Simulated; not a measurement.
Values are calculated unless marked as measured or tabulated.
Species: Rg. Configuration: [Rn] 5f14 6d10 7s1 (a chosen configuration; the ground configuration is not known).

Code: a radial shooting solver on a logarithmic mesh with Libxc functionals. Model: scalar-relativistic Kohn-Sham, LDA (Slater exchange, VWN5 correlation), spin-polarised, spherical densities, finite nucleus; open shells are filled with parallel spins first (spin-orbit coupling, left out, can overturn this in heavy ions); Fermi nuclear charge, rms radius 6.05 fm (estimated from 0.836 A^(1/3) + 0.57 fm); hard spherical wall at 2.5 bohr.

Energy parts (hartree):
| part | energy |
|---|---|
| total | -45753.4557 |
| kinetic | 60075.3528 |
| electron-nucleus | -121692.6316 |
| Hartree | 16516.1285 |
| exchange-correlation | -652.3054 |

Orbitals (lengths in bohr, moments of r in powers of bohr):
| orbital | occ. | eigenvalue (hartree) | <r^2> |
|---|---|---|---|
| 1s up | 1 | -6883.354 | 0.0001454 |
| 1s down | 1 | -6883.351 | 0.0001454 |
| 2s up | 1 | -1393.546 | 0.002116 |
| 2s down | 1 | -1393.545 | 0.002116 |
| 2p up | 3 | -1054.244 | 0.002182 |
| 2p down | 3 | -1054.243 | 0.002182 |
| 3s up | 1 | -371.2367 | 0.01376 |
| 3s down | 1 | -371.2355 | 0.01376 |
| 3p up | 3 | -280.5991 | 0.01640 |
| 3p down | 3 | -280.5979 | 0.01640 |
| 3d up | 5 | -224.3480 | 0.01400 |
| 3d down | 5 | -224.3468 | 0.01400 |
| 4s up | 1 | -104.1976 | 0.06153 |
| 4s down | 1 | -104.1960 | 0.06153 |
| 4p up | 3 | -74.85861 | 0.07757 |
| 4p down | 3 | -74.85678 | 0.07757 |
| 4d up | 5 | -53.46797 | 0.08368 |
| 4d down | 5 | -53.46604 | 0.08368 |
| 4f up | 7 | -33.43611 | 0.07586 |
| 4f down | 7 | -33.43428 | 0.07586 |
| 5s up | 1 | -25.58519 | 0.2381 |
| 5s down | 1 | -25.58240 | 0.2381 |
| 5p up | 3 | -15.83203 | 0.3196 |
| 5p down | 3 | -15.82874 | 0.3195 |
| 5d up | 5 | -8.09482 | 0.4140 |
| 5d down | 5 | -8.09070 | 0.4139 |
| 5f up | 7 | -1.04431 | 0.6416 |
| 5f down | 7 | -1.03893 | 0.6407 |
| 6s up | 1 | -3.43446 | 1.034 |
| 6s down | 1 | -3.42752 | 1.033 |
| 6p up | 3 | -0.95786 | 1.581 |
| 6p down | 3 | -0.94664 | 1.576 |
| 6d up | 5 | 1.00553 | 2.206 |
| 6d down | 5 | 1.02450 | 2.199 |
| 6f up | 0 | 2.91757 | 2.693 |
| 6f down | 0 | 2.94327 | 2.689 |
| 7s up | 1 | 1.51673 | 2.739 |
| 7s down | 0 | 1.54410 | 2.736 |
| 7p up | 0 | 2.96666 | 2.766 |
| 7p down | 0 | 2.99223 | 2.768 |
| 7d up | 0 | 4.87131 | 2.615 |
| 7d down | 0 | 4.89156 | 2.620 |

The highest occupied level is 7s up at 41.272 eV. Summed over all electrons, <r^2> = 54.58 bohr^2, which gives a Langevin (diamagnetic) susceptibility term of -43.2 x 10^-6 cm^3/mol. The density falls to 0.001 e/bohr^3 at r = 2.45 bohr. The electron density at the nucleus is 3.678e+07 e/bohr^3 (large components only). Spin moment in Bohr magnetons: 1. The spin density at the nucleus is 5276 e/bohr^3 (1s 16, 2s 4, 3s 1, 4s -0, 5s -0, 6s -9, 7s 5264).

The calculation behind this needed 0.42 s on one thread (processor not recorded).
